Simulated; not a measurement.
Coulomb parameter of the 6d shell of the seaborgium ion Sg3+ in the model configuration [Rn] 5f14 6d1 7p2, as a second difference U = [E(n + 0.5) + E(n - 0.5) - 2 E(n)] / (0.5)^2 with all orbitals relaxed. "Bare": the charge of the atom changes with n. "Screened": the 7p shell takes up the change at fixed total charge, which measures U(6d,6d) + U(7p,7p) - 2 U(6d,7p). Method: scalar-relativistic Kohn-Sham, PBEsol, spin-unpolarised, spherical densities, point nucleus; computed with a radial shooting solver on a logarithmic mesh with Libxc functionals.

[
 {"case": "start", "configuration": "[Rn] 5f14 6d1 7p2", "E - E(n) (eV)": "0.000"},
 {"case": "bare +0.5", "configuration": "[Rn] 5f14 6d1.5 7p2", "E - E(n) (eV)": "-16.060"},
 {"case": "bare -0.5", "configuration": "[Rn] 5f14 6d0.5 7p2", "E - E(n) (eV)": "18.782"},
 {"case": "screened +0.5", "configuration": "[Rn] 5f14 6d1.5 7p1.5", "E - E(n) (eV)": "-5.621"},
 {"case": "screened -0.5", "configuration": "[Rn] 5f14 6d0.5 7p2.5", "E - E(n) (eV)": "5.946"}
]

U(bare) = 10.887 eV, U(screened by 7p) = 1.299 eV, against the Slater integral F0(6d,6d) = 13.052 eV with frozen orbitals.

Timing: 5 timed runs behind this took 0.28 to 0.3 s of wall time each (median 0.29 s), on one thread (processor not recorded).
